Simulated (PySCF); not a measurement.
**Atomic charges by several schemes**

Compound: C7H4ClNO.
Structure used (GFN2-xTB), in Å, numbered top down from 1:
```xyz
14
C7H4ClNO angstrom
Cl    -0.786    3.143   -0.364
C     -0.646    1.441   -0.146
C     -1.750    0.635    0.046
C     -1.622   -0.746    0.224
C     -0.396   -1.369    0.214
C      0.730   -0.570    0.019
C      2.143   -0.756   -0.065
N      2.746    0.371   -0.263
O      1.819    1.365   -0.325
C      0.602    0.823   -0.158
H     -2.729    1.087    0.060
H     -2.519   -1.328    0.372
H     -0.298   -2.433    0.352
H      2.705   -1.665    0.013
```

Density: PBE0/pcSseg-1 (PySCF); schemes: Mulliken, IAO, Hirshfeld and ESP-fitted. Isolated species at its GFN2-xTB geometry, gas phase.

Question: For which atoms does the sign change between the 4 schemes (beyond +0.03 e in one, beyond −0.03 e in another)?

Answer: C3, C5 and C7.

Question: Which atoms carry the lowest charge in the Mulliken, IAO, Hirshfeld and ESP-fitted schemes?

Answer: The schemes don't all agree: Mulliken C6 (-0.425); IAO C4 (-0.155); Hirshfeld N8 (-0.093); ESP-fitted C2 (-0.472).

Question: Tabulate the Mulliken, IAO, Hirshfeld and ESP-fitted charges.

Answer: In e:

```csv
atom,environment,Mulliken,IAO,Hirshfeld,ESP-fitted
Cl1,aryl chlorine,-0.035,-0.002,-0.015,+0.006
C2,aromatic C–Cl carbon,-0.291,-0.040,+0.005,-0.472
C3,aromatic CH carbon,+0.048,-0.153,-0.051,+0.149
C4,aromatic CH carbon,-0.086,-0.155,-0.047,-0.340
C5,aromatic CH carbon,+0.031,-0.149,-0.042,-0.139
C6,ring-fusion aromatic carbon,-0.425,-0.067,-0.031,-0.199
C7,aromatic CH next to a ring nitrogen,+0.232,-0.054,+0.001,+0.108
N8,pyridine-type nitrogen,-0.110,-0.093,-0.093,-0.312
O9,ring oxygen,-0.308,-0.150,-0.033,-0.184
C10,ring-fusion aromatic carbon,+0.555,+0.174,+0.055,+0.736
H11,aromatic hydrogen,+0.102,+0.174,+0.057,+0.122
H12,aromatic hydrogen,+0.105,+0.164,+0.057,+0.190
H13,aromatic hydrogen,+0.082,+0.166,+0.060,+0.182
H14,aromatic hydrogen,+0.100,+0.186,+0.078,+0.153
```

Mean size of the charges over all atoms: ESP-fitted 0.235 e, Mulliken 0.179 e, IAO 0.123 e, Hirshfeld 0.045 e. Each set sums to the total charge, 0, to within 0.001 e. The ESP scheme fits charges at the nuclei, held to the total charge, to the electrostatic potential on points at 1.4 to 2.0 times the van der Waals radii. The Mulliken scheme counts on each atom the diagonal of the density matrix times the overlap matrix over that atom's basis functions.

Question: How closely do the schemes follow one another over all atoms?

Answer: Correlation coefficient and root-mean-square difference: IAO with Hirshfeld 0.92, 0.091 e; Mulliken with ESP-fitted 0.86, 0.150 e; IAO with ESP-fitted 0.67, 0.228 e; Hirshfeld with ESP-fitted 0.64, 0.265 e; Mulliken with IAO 0.55, 0.197 e; Mulliken with Hirshfeld 0.52, 0.215 e.

Question: How many electrons does the ESP-fitted scheme count on C2?

Answer: Z − q = 6 − (-0.472) = 6.472.

Time and hardware: the PBE0/pcSseg-1 NMR shielding run behind this (14 atoms in its input) took 66 s on one thread (processor not recorded).
